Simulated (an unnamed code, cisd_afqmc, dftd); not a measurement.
System: CH$_{2}$N, charge 0, doublet. CH2N (SMILES C=[N], doublet).
B3LYP-D3(BJ)/def2-TZVP minimum from the unnamed code:
```xyz
4

N      0.6782     0.2132     0.1933
C     -0.4611    -0.1449    -0.1314
H     -0.6437    -1.1146    -0.6137
H     -1.3376     0.4917     0.0492
```
Charge 0, spin multiplicity 2.

Wanted: enthalpy of formation at 298 K (by atomisation, with harmonic B3LYP-D3(BJ) thermal terms and the atoms' measured values of the G2/97 table; no spin-orbit terms), in kJ/mol. UHF or UKS for unpaired electrons; spin-orbit terms are left out. Correlated methods leave the cores frozen. Rows without X2C or -DK are non-relativistic. The Monte Carlo rows (phaseless AFQMC, CISD trial, step 0.005/hartree) carry one-sigma bars that omit the constraint's bias. Outlying blocks are dropped, and bars are widened where a walk drifts. Over all cases where full CI ran beside it in this data, AFQMC minus full CI had a median of +0.1 mEh and passed +0.4 mEh in a tenth of the cases. CBS(X,Y): correlation extrapolated as X^-3, Hartree-Fock from the larger set (Q,5: extrapolated as (X+1)exp(-9√X)). A bracket is a step between two methods taken in the basis named. Functionals run without relativity, which enters their misses. 'core' is core correlation in cc-pwCVTZ, 'X2C' scalar relativity in cc-pVTZ-DK, both at CCSD(T). For partners of very few electrons the exact lower level stands in for a higher one. The UHF reference of CH2N (C=[N], doublet) is spin-contaminated (<S^2> up to 0.18 over the pure value in the sets run).

Measured: 57.0 kcal/mol, 238.6 kJ/mol (Active Thermochemical Tables 1.112 (ions: stationary electron), as tabulated in the package chemicals); atomic spin-orbit terms, which the calculations lack, would raise the computed values.

```
level                                                                                                               program  enthalpy of formation at 298 K (kJ/mol)  error against that value
------------------------------------------------------------------------------------------------------  -------------------  ---------------------------------------  ------------------------
HF/cc-pVQZ                                                                                                          unnamed                                    690.4                     451.8
PBE-D3(BJ)/def2-TZVPD                                                                                       unnamed + dftd3                                    169.6                     -69.0
PBE-D4/def2-TZVPD                                                                                           unnamed + dftd4                                    170.4                     -68.2
r2SCAN-D4/def2-TZVPD                                                                                        unnamed + dftd4                                    231.4                      -7.2
PBE0/def2-TZVPD                                                                                                     unnamed                                    225.8                     -12.8
r2SCANh-D4/def2-TZVPD                                                                                       unnamed + dftd4                                    247.1                       8.5
CAM-B3LYP/def2-TZVPD                                                                                                unnamed                                    219.6                     -19.0
MP2/CBS(cc-pVTZ,cc-pVQZ)                                                                                            unnamed                                    265.1                      26.5
MP2/CBS(cc-pVQZ,cc-pV5Z)                                                                                            unnamed                                    263.3                      24.7
CCSD/cc-pVTZ                                                                                                        unnamed                                    318.3                      79.7
CCSD(T)/CBS(cc-pVTZ,cc-pVQZ)                                                                                        unnamed                                    247.3                       8.7
CCSDT(Q)/cc-pVDZ                                                                                                    unnamed                                    372.1                     133.5
CCSD(T)/CBS(cc-pVQZ,cc-pV5Z) + [AFQMC/CISD - CCSD(T)]/cc-pVTZ + core + X2C                             unnamed + cisd_afqmc                              240.8 ± 1.6                       2.2
CCSD(T)/CBS(cc-pVQZ,cc-pV5Z) + [CCSDT(Q) - CCSD(T)]/cc-pVTZ + [CCSDTQ - CCSDT(Q)]/cc-pVDZ + core + X2C              unnamed                                    239.5                       0.9
```
